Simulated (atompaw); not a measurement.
**plutonium (Pu) PAW (atompaw): all-electron and pseudo phase curves**

- Element: Pu (Z = 94)
- Generator: atompaw 4.2.0.5
- Type: PAW
- Functional: PBEsol
- Relativity: non-relativistic
- Frozen core: [Xe] 4f14 5d10
- Valence charge: 16
- Reference configuration: 5f6 6s2 6p6 6d0 7s2 7p0
- Partial waves: 6s (bound): rc 2.40 bohr; 7s (bound): rc 2.35 bohr; 6p (bound): rc 3.00 bohr; 7p (bound, empty): rc 3.00 bohr; 6d (bound, empty): rc 3.00 bohr; 6d channel at 2.6 Ry: rc 3.00 bohr; 5f (bound): rc 1.40 bohr; 5f channel at -0.25 Ry: rc 1.40 bohr
- Local potential: vpsmatchnc scheme with l = 4 at 0 Ry, radius 2.50 bohr
- Core correction: smooth core density matched at 2.85 bohr
- Augmentation charge: sinc compensation charge, radius 2.90 bohr; PAW radius 3.00 bohr; waves and projectors: custom polynom2 7 10 vanderbiltortho

The phase is arctan(r·u′/u) with u = r·R(r), unwrapped; energies in Ry, scanned from -5 to 5 Ry. A pole is an energy at which the radial function vanishes at the test radius. The pseudo phase is shifted by a multiple of π to meet the all-electron one at the reference energy, and phase errors are pseudo minus all-electron; the curves can meet again beyond the range given. Levels narrower than the energy grid can be missing from the lists of poles.

Problem. For each channel, where are the poles, and over which energies does the pseudopotential scatter like the atom?

Solution.

```
channel  radius (bohr)  reference energy (Ry)  poles, all-electron       poles, pseudo  unbroken range about the reference energy with phases within 0.05 rad  phase error 1 Ry above the reference energy (rad)
      s           3.01                  -0.24          -2.44, 3.43         -2.44, 3.38                                                        the whole range                                             -0.001
      p           3.01                  -0.10          -1.26, 4.50  -1.27, -0.78, 4.87                                                            -0.8 to 1.0                                             +0.029
      d           3.01                  -0.20                 0.76          0.75, 3.72                                                              below 3.0                                             -0.003
      f           3.01                  -0.61          -0.55, 3.62         -0.55, 3.65                                                        the whole range                                             +0.000
```

Note: ghost states, extra bound levels that the all-electron valence spectrum of the same l lacks: s at -164.4 eV, p at -10.8 eV. A true bound ghost makes a file unfit for plane-wave use.

Phases in the s channel:

```json
{"E (Ry)": "-5.00", "all-electron": "1.399", "pseudo": "1.399"}
{"E (Ry)": "-4.76", "all-electron": "1.392", "pseudo": "1.392"}
{"E (Ry)": "-4.52", "all-electron": "1.385", "pseudo": "1.385"}
{"E (Ry)": "-4.28", "all-electron": "1.375", "pseudo": "1.375"}
{"E (Ry)": "-4.04", "all-electron": "1.364", "pseudo": "1.364"}
{"E (Ry)": "-3.80", "all-electron": "1.350", "pseudo": "1.350"}
{"E (Ry)": "-3.56", "all-electron": "1.330", "pseudo": "1.330"}
{"E (Ry)": "-3.32", "all-electron": "1.299", "pseudo": "1.299"}
{"E (Ry)": "-3.08", "all-electron": "1.238", "pseudo": "1.238"}
{"E (Ry)": "-2.84", "all-electron": "1.011", "pseudo": "1.011"}
{"E (Ry)": "-2.60", "all-electron": "-1.241", "pseudo": "-1.241"}
{"E (Ry)": "-2.36", "all-electron": "-1.625", "pseudo": "-1.625"}
{"E (Ry)": "-2.12", "all-electron": "-1.706", "pseudo": "-1.706"}
{"E (Ry)": "-1.88", "all-electron": "-1.749", "pseudo": "-1.749"}
{"E (Ry)": "-1.64", "all-electron": "-1.782", "pseudo": "-1.782"}
{"E (Ry)": "-1.40", "all-electron": "-1.814", "pseudo": "-1.814"}
{"E (Ry)": "-1.16", "all-electron": "-1.847", "pseudo": "-1.847"}
{"E (Ry)": "-0.92", "all-electron": "-1.887", "pseudo": "-1.887"}
{"E (Ry)": "-0.68", "all-electron": "-1.936", "pseudo": "-1.936"}
{"E (Ry)": "-0.44", "all-electron": "-2.004", "pseudo": "-2.004"}
{"E (Ry)": "-0.20", "all-electron": "-2.103", "pseudo": "-2.103"}
{"E (Ry)": "0.04", "all-electron": "-2.263", "pseudo": "-2.263"}
{"E (Ry)": "0.28", "all-electron": "-2.543", "pseudo": "-2.544"}
{"E (Ry)": "0.52", "all-electron": "-3.036", "pseudo": "-3.036"}
{"E (Ry)": "0.76", "all-electron": "-3.632", "pseudo": "-3.632"}
{"E (Ry)": "1.00", "all-electron": "-4.041", "pseudo": "-4.042"}
{"E (Ry)": "1.24", "all-electron": "-4.268", "pseudo": "-4.269"}
{"E (Ry)": "1.48", "all-electron": "-4.400", "pseudo": "-4.401"}
{"E (Ry)": "1.72", "all-electron": "-4.485", "pseudo": "-4.486"}
{"E (Ry)": "1.96", "all-electron": "-4.544", "pseudo": "-4.545"}
{"E (Ry)": "2.20", "all-electron": "-4.587", "pseudo": "-4.589"}
{"E (Ry)": "2.44", "all-electron": "-4.621", "pseudo": "-4.623"}
{"E (Ry)": "2.68", "all-electron": "-4.649", "pseudo": "-4.651"}
{"E (Ry)": "2.92", "all-electron": "-4.672", "pseudo": "-4.674"}
{"E (Ry)": "3.16", "all-electron": "-4.692", "pseudo": "-4.695"}
{"E (Ry)": "3.40", "all-electron": "-4.711", "pseudo": "-4.714"}
{"E (Ry)": "3.64", "all-electron": "-4.727", "pseudo": "-4.731"}
{"E (Ry)": "3.88", "all-electron": "-4.743", "pseudo": "-4.748"}
{"E (Ry)": "4.12", "all-electron": "-4.758", "pseudo": "-4.765"}
{"E (Ry)": "4.36", "all-electron": "-4.774", "pseudo": "-4.783"}
{"E (Ry)": "4.60", "all-electron": "-4.790", "pseudo": "-4.802"}
{"E (Ry)": "4.84", "all-electron": "-4.807", "pseudo": "-4.824"}
```

The phases are scanned on a grid, which can step over a narrow ghost, so a range of agreement may be shorter than given.

Timing: the atompaw run behind this needed 1.6 s of wall time on one thread (processor not recorded).
